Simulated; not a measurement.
Computed order of ionisation of flerovium. At each step one electron was removed from each of the four highest sub-shells of the ion before, moves of one valence electron (up to charge 6) and the configuration listed by NIST were tried, and the lowest configuration was kept. Calculated with a radial shooting solver on a logarithmic mesh with Libxc functionals: Dirac Kohn-Sham, PBE, spin-unpolarised, spherical densities, finite nucleus; Fermi nuclear charge, rms radius of each element as measured or else 0.836 A^(1/3) + 0.57 fm. Sub-shells are occupied by j as written (lower j first in brackets).

species                  lowest configuration found  margin to the next tried (eV)  IE (eV)
Fl14+                                     [Rn] 5f14                         57.463   292.33
Fl15+                  [Hg] 5f14 6p(1/2: 2, 3/2: 3)                         45.786   313.52
Fl16+                  [Hg] 5f14 6p(1/2: 2, 3/2: 2)                         48.781   334.96
Fl17+                  [Hg] 5f14 6p(1/2: 2, 3/2: 1)                         51.887   356.67
Fl18+                  [Hg] 5f14 6p(1/2: 2, 3/2: 0)                         55.100   437.04
Fl19+    [Hg] 5f(5/2: 6, 7/2: 7) 6p(1/2: 2, 3/2: 0)                          8.166   469.63
Fl20+    [Hg] 5f(5/2: 6, 7/2: 6) 6p(1/2: 2, 3/2: 0)                          5.682   502.83
Fl21+    [Hg] 5f(5/2: 6, 7/2: 5) 6p(1/2: 2, 3/2: 0)                          1.144   533.09
Fl22+    [Hg] 5f(5/2: 6, 7/2: 5) 6p(1/2: 1, 3/2: 0)                          3.544   559.77
Fl23+                       [Hg] 5f(5/2: 6, 7/2: 5)                          6.408   596.06
Fl24+                       [Hg] 5f(5/2: 6, 7/2: 4)                          9.049   631.29
Fl25+                       [Hg] 5f(5/2: 6, 7/2: 3)                          9.274   667.08
Fl26+                       [Hg] 5f(5/2: 6, 7/2: 2)                          9.502   703.42
Fl27+                       [Hg] 5f(5/2: 6, 7/2: 1)                          9.732   740.30

Spin polarisation and multiplet splitting are left out, so open shells lie too high by an amount that depends on their filling.

Timing: 15 timed runs behind this needed 0.13 to 0.15 s of wall time each (median 0.14 s), on one thread (processor not recorded).
